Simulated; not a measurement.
Values are calculated unless marked as measured or tabulated.
Ho4+, 63 electrons, occupied as [Xe] 4f7 5d2 (not the ground configuration). Level of theory: Dirac Kohn-Sham, PBE, spin-unpolarised, spherical densities, point nucleus; open shells are shared between the two j in proportion to 2j + 1 (a radial shooting solver on a logarithmic mesh with Libxc functionals).

Unscreened Slater integrals over Kohn-Sham orbitals (eV). Large and small components are both included.

F0(5d5/2,5d5/2): 13.771
F2(5d5/2,5d5/2): 7.3261
F4(5d5/2,5d5/2): 4.9165
F0(5d5/2,5d3/2): 13.887
F2(5d5/2,5d3/2): 7.3840
G2(5d5/2,5d3/2): 7.3793
G4(5d5/2,5d3/2): 4.9522
F0(5d5/2,4f7/2): 17.428
F2(5d5/2,4f7/2): 4.5356
F4(5d5/2,4f7/2): 2.2119
G1(5d5/2,4f7/2): 1.7418
G3(5d5/2,4f7/2): 1.5664
G5(5d5/2,4f7/2): 1.2354
F0(5d5/2,4f5/2): 17.449
F2(5d5/2,4f5/2): 4.4942
F4(5d5/2,4f5/2): 2.1826
G1(5d5/2,4f5/2): 1.6973
G3(5d5/2,4f5/2): 1.5349
G5(5d5/2,4f5/2): 1.2123
F0(5d3/2,5d3/2): 14.008
F2(5d3/2,5d3/2): 7.4482
F0(5d3/2,4f7/2): 17.697
F2(5d3/2,4f7/2): 4.6876
G3(5d3/2,4f7/2): 1.6446
G5(5d3/2,4f7/2): 1.2935
F0(5d3/2,4f5/2): 17.719
F2(5d3/2,4f5/2): 4.6452
G1(5d3/2,4f5/2): 1.8028
G3(5d3/2,4f5/2): 1.6146
F0(4f7/2,4f7/2): 36.014
F2(4f7/2,4f7/2): 17.546
F4(4f7/2,4f7/2): 11.098
F6(4f7/2,4f7/2): 8.0100
F0(4f7/2,4f5/2): 36.193
F2(4f7/2,4f5/2): 17.632
F4(4f7/2,4f5/2): 11.152
G2(4f7/2,4f5/2): 17.581
G4(4f7/2,4f5/2): 11.122
G6(4f7/2,4f5/2): 8.0278
F0(4f5/2,4f5/2): 36.374
F2(4f5/2,4f5/2): 17.720
F4(4f5/2,4f5/2): 11.209

Timing: the calculation behind this took 0.23 s of wall time on one thread of Arm Neoverse N1. The host was shared, so the time is rough.
